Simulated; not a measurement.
C4H12Ge (`C[CH2][GeH2][CH2]C`). The species carries charge 0 and has multiplicity 1. The geometry is a stationary point of PBE0-D4/def2-TZVP. It is one conformer, not always the lowest.

```xyz
17

C     1.120    1.507   -1.088
C     1.561    0.217   -0.409
Ge    0.223   -1.214   -0.538
C    -1.486   -0.624    0.229
C    -1.365   -0.174    1.678
H     1.886    2.284   -1.012
H     0.917    1.351   -2.151
H     0.207    1.907   -0.639
H     2.491   -0.153   -0.849
H     1.769    0.390    0.651
H     0.720   -2.464    0.224
H     0.025   -1.596   -2.022
H    -1.874    0.185   -0.396
H    -2.197   -1.450    0.138
H    -2.330    0.140    2.085
H    -0.680    0.672    1.781
H    -0.987   -0.977    2.317
```

What is the dipole moment at ωB97M-V/def2-TZVPP? (Best estimate.)

Computed: 0.74 D, with components (-0.12, 0.66, 0.29) D in this frame, pointing from negative to positive charge.

And with PBE, r2SCAN, B3LYP? (Best estimate.)

The calculation gave: PBE 0.81 D, r2SCAN 0.81 D, B3LYP 0.78 D.

Give the Mulliken charges with ωB97M-V, r2SCAN, PBE in def2-TZVPP. (Best estimate.)

The calculation gave: 
```csv
atom,ωB97M-V,r2SCAN,PBE
C1,-0.32,-0.15,-0.26
C2,-0.34,-0.16,-0.22
Ge3,0.18,0.17,0.18
C4,-0.34,-0.16,-0.22
C5,-0.32,-0.15,-0.26
H6,0.11,0.05,0.08
H7,0.11,0.06,0.09
H8,0.10,0.05,0.08
H9,0.12,0.06,0.09
H10,0.12,0.06,0.09
H11,0.00,-0.03,-0.04
H12,0.00,-0.03,-0.04
H13,0.12,0.06,0.09
H14,0.12,0.06,0.09
H15,0.11,0.05,0.08
H16,0.10,0.05,0.08
H17,0.11,0.06,0.09
```

B3LYP here is the variant with VWN-RPA as its local correlation; programs differ in this.

Wall times of runs on this molecule (17 atoms): PBE0-D4/def2-TZVPP single point, 6.5 s; B97M-V/def2-TZVPP single point, 19 s; wB97M-V/def2-TZVPP single point, 23 s; PBE0-D4/def2-TZVP relaxation, 53 s. They ran on 4 threads of Arm Neoverse V2. The hosts were shared, and the program was a development build.
